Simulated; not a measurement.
## Molecular dynamics of H9OPSi2

Input:

```yaml
crystal:
  periodic: [false, false, false]
  atoms:
    - { symbol: Si, position_ang: [0.274583, -0.261595, 0.043158] }
    - { symbol: Si, position_ang: [-0.087105, 0.168669, 2.640047] }
    - { symbol: H, position_ang: [-1.586612, 0.166768, 2.719324] }
    - { symbol: H, position_ang: [0.456864, -0.728871, 3.723452] }
    - { symbol: H, position_ang: [0.498398, 1.540309, 2.776017] }
    - { symbol: H, position_ang: [1.576156, 0.306799, -0.408946] }
    - { symbol: O, position_ang: [-0.680809, 1.166905, 0.064913] }
    - { symbol: H, position_ang: [-1.640035, 0.992128, 0.015133] }
    - { symbol: H, position_ang: [-0.618977, -1.232008, -0.671313] }
    - { symbol: P, position_ang: [1.810406, -2.40602, 0.620614] }
    - { symbol: H, position_ang: [0.687785, -3.306135, 0.74178] }
    - { symbol: H, position_ang: [1.822279, -2.528893, -0.817021] }
    - { symbol: H, position_ang: [0.693267, -0.982859, 1.446244] }
basis:
  gaussian: { orbitals: def2-SVP }
hamiltonian:
  xc: pbe
  dispersion: d4
md:
  timestep: 0.5
  n_steps: 200
  ensemble: nve
  temperature: 100.0
  initial_velocities: maxwell_boltzmann
  seed: 2322
```

Run as:

```bash
$ dft run input.yaml --threads 4 --pin off --max-ram 5120MiB --backend cpu --events-out ev --progress --plain --runs-dir out
```

It starts at the highest image of a converged band. Of that band: The profile has 2 maxima (images 3, 7) with wells between them (image 5): this band takes more than one step, which may be the mechanism or a detour left from its start path. Neighbouring images differ by up to 1.9 eV, so the band resolves the path poorly. A vibrational analysis at the climbing image gives one clearly imaginary mode, 850i cm⁻¹: a first-order saddle point.

Output, in part (step lines, the closing report, with atoms numbered from 0):

```
md step     0: t =     0.00 fs  T =   100.0 K  F+E_penalty+E_count = -27211.27202991 eV  E_kin = 0.142186 eV  conserved = -27211.12984391 eV  (27 SCF iters)
md step     1: t =     0.50 fs  T =    99.3 K  F+E_penalty+E_count = -27211.27104901 eV  E_kin = 0.141216 eV  conserved = -27211.12983342 eV  (30 SCF iters)
md step     2: t =     1.00 fs  T =    97.4 K  F+E_penalty+E_count = -27211.26828781 eV  E_kin = 0.138480 eV  conserved = -27211.12980812 eV  (29 SCF iters)
md step     3: t =     1.50 fs  T =    94.5 K  F+E_penalty+E_count = -27211.26413928 eV  E_kin = 0.134366 eV  conserved = -27211.12977285 eV  (29 SCF iters)
md step     4: t =     2.00 fs  T =    91.0 K  F+E_penalty+E_count = -27211.25915596 eV  E_kin = 0.129422 eV  conserved = -27211.12973348 eV  (30 SCF iters)
md step     5: t =     2.50 fs  T =    87.4 K  F+E_penalty+E_count = -27211.25395563 eV  E_kin = 0.124260 eV  conserved = -27211.12969598 eV  (30 SCF iters)
md step     6: t =     3.00 fs  T =    84.0 K  F+E_penalty+E_count = -27211.24912751 eV  E_kin = 0.119462 eV  conserved = -27211.12966533 eV  (30 SCF iters)
md step     7: t =     3.50 fs  T =    81.2 K  F+E_penalty+E_count = -27211.24515547 eV  E_kin = 0.115511 eV  conserved = -27211.12964436 eV  (24 SCF iters)
[... lines left out ...]
Total energy: -27212.42099583 eV, -1000.0380263553 hartree
Atom 0 at    -0.581912     0.568376     0.108372 Å, force     0.628046    -0.418603     1.141712 eV/Å
Atom 1 at    -0.066762     0.112987     2.726476 Å, force    -0.426312    -0.009674    -1.426488 eV/Å
Atom 2 at    -0.886656     0.723645     3.838402 Å, force     0.037652     0.180733    -0.164820 eV/Å
Atom 3 at    -0.553969    -1.325458     2.613578 Å, force     0.194551     0.097530     0.089023 eV/Å
Atom 4 at     1.395094     0.114680     3.106791 Å, force    -0.081183     0.083036    -0.079076 eV/Å
Atom 5 at     0.628209    -0.045997    -0.560825 Å, force    -0.015148     0.368676    -0.000238 eV/Å
Atom 6 at    -0.996345     2.012460    -0.701460 Å, force     0.061620    -0.426055     0.763019 eV/Å
Atom 7 at    -1.673538     2.501217    -0.190243 Å, force     0.091890     0.028655    -0.219853 eV/Å
Atom 8 at    -1.598882    -0.523501    -0.001837 Å, force    -0.458744     0.051604    -0.112897 eV/Å
Atom 9 at     2.682957    -3.396465     0.825810 Å, force    -0.961096    -0.504710     1.250739 eV/Å
Atom 10 at     2.692285    -4.684861     0.200164 Å, force     0.253873    -0.323634     0.117556 eV/Å
Atom 11 at     1.476369    -3.169399     0.073647 Å, force    -0.154225     0.308331     0.156677 eV/Å
Atom 12 at     1.903667    -3.922716     2.078535 Å, force     0.829076     0.564110    -1.515353 eV/Å
Dipole moment:    -0.307028     0.093011     0.104436 e Å
```

The steps, from the saved trajectory:

| time (fs) | T (K) | potential energy less start (eV) | conserved less start (meV/atom) |
| --- | --- | --- | --- |
| 0 | 100 | 0.000 | 0.00 |
| 3 | 84 | 0.023 | 0.01 |
| 6 | 80 | 0.028 | 0.01 |
| 9 | 96 | 0.006 | 0.01 |
| 12 | 144 | -0.062 | 0.03 |
| 15 | 272 | -0.244 | 0.00 |
| 18 | 358 | -0.368 | -0.09 |
| 21 | 336 | -0.334 | 0.07 |
| 24 | 557 | -0.651 | -0.09 |
| 27 | 558 | -0.650 | 0.03 |
| 30 | 712 | -0.870 | 0.02 |
| 33 | 980 | -1.252 | -0.11 |
| 36 | 983 | -1.254 | 0.08 |
| 39 | 1182 | -1.539 | -0.13 |
| 42 | 1120 | -1.450 | 0.01 |
| 45 | 1135 | -1.471 | 0.01 |
| 48 | 1223 | -1.598 | -0.13 |
| 51 | 1085 | -1.400 | 0.09 |
| 54 | 1202 | -1.568 | -0.10 |
| 57 | 1096 | -1.416 | 0.03 |
| 60 | 1181 | -1.537 | 0.00 |
| 63 | 1272 | -1.667 | -0.12 |
| 66 | 1193 | -1.553 | 0.04 |
| 69 | 1296 | -1.701 | -0.08 |
| 72 | 1182 | -1.538 | 0.03 |
| 75 | 1252 | -1.638 | -0.02 |
| 78 | 1251 | -1.638 | -0.10 |
| 81 | 1142 | -1.481 | -0.01 |
| 84 | 1126 | -1.459 | -0.05 |
| 87 | 967 | -1.232 | 0.04 |
| 90 | 1026 | -1.317 | -0.03 |
| 93 | 1002 | -1.284 | -0.06 |
| 96 | 965 | -1.230 | -0.04 |
| 99 | 959 | -1.222 | -0.03 |

All steps were run. The conserved energy stayed within 0.14 meV per atom of its start (net change 0.0066 meV per atom), so the integration is sound. The kinetic energy rose, since the run started high on the potential surface and went downhill. It ends in pieces (H3P + H6OSi2), so much of that is their flight and rotation, not heat. A run of 0.1 ps of so small a system gives no equilibrium averages. The orbitals stay closed-shell, which can raise the energy where a bond breaks towards radicals; this wasn't checked here.

Between its relaxed ends the band would form Si1–P10, Si2–H13 and break Si1–Si2, P10–H13. These pairs go: Si1–P10 2.70 → 5.19 Å, Si2–H13 1.83 → 4.54 Å, Si1–Si2 2.66 → 2.71 Å, P10–H13 1.99 → 1.57 Å. In the last frame they stand as before the step (other bonds may differ from the relaxed reactants and products). Also parted: Si1–H13 1.63 → 5.50 Å. It ends as H3P + H6OSi2. Pairs count as bonded within 1.25 times the sum of covalent radii (0.12 Å more for H–H).

Last frame:

```xyz
13
Properties=species:S:1:pos:R:3
Si -0.582 0.568 0.108
Si -0.067 0.113 2.727
H -0.887 0.724 3.838
H -0.554 -1.325 2.614
H 1.395 0.115 3.107
H 0.628 -0.046 -0.561
O -0.996 2.013 -0.702
H -1.673 2.501 -0.190
H -1.599 -0.523 -0.002
P 2.683 -3.397 0.826
H 2.692 -4.685 0.200
H 1.476 -3.169 0.074
H 1.904 -3.923 2.079
```

Time of the run: 3.6 min on 4 threads of Arm Neoverse V2, on a shared host, peak memory 0.16 GiB.
